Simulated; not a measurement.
Two isomers of CH9N3Si: A = `C[Si](N)(N)N`, B = `NC(N)(N)[SiH3]`.

Isolated molecules relaxed with PBE0-D4/def2-TZVP; ΔE leaves out vibrations. CBS: MP2 limit from def2 TZ/QZ plus the TZ coupled-cluster correction, frozen cores. DFT in def2-TZVPP. B3LYP here is the variant with VWN-RPA as its local correlation; programs differ in this. Each species was taken in one conformer, which may not be the lowest.

Which isomer does CCSD(T)/CBS put lower? Give the gap. (An estimate is asked.)

Computed: A, by 398.1 kJ/mol.

Give E(B) − E(A) in kJ/mol with CCSD(T)/def2-TZVPP, r2SCAN-D4, B3LYP-D4, B2PLYP, B3LYP, PBE0-D4, PBE-D4. (Estimate.)

The calculation gave: CCSD(T)/def2-TZVPP 389.7, r2SCAN-D4 393.7, B3LYP-D4 389.9, B2PLYP 397.7, B3LYP 391.0, PBE0-D4 380.4, PBE-D4 364.4. None reverses the order clearly.

Largest T1 diagnostic: 0.011.

In def2-TZVPP, CCSD(T) changes the Hartree–Fock value by −20.2 kJ/mol (the triples alone add −5.7 kJ/mol) and MP2 changes it by −4.7 kJ/mol. From PBE to PBE0 (25 % exact exchange), in def2-TZVPP and without D4, E(B) − E(A) moves by +15.8 kJ/mol.

Wall-clock times of runs on species here (14 atoms): PBE-D4/def2-TZVPP single point (2 runs), 2.9 to 3.4 s each; CCSD(T)/def2-TZVPP single point (2 runs), 2.7 to 3.3 min each. They ran on 4 threads of Intel Xeon Platinum 8259CL or Intel Xeon at 2.8 GHz. The hosts were shared with other jobs. The program was a development build.
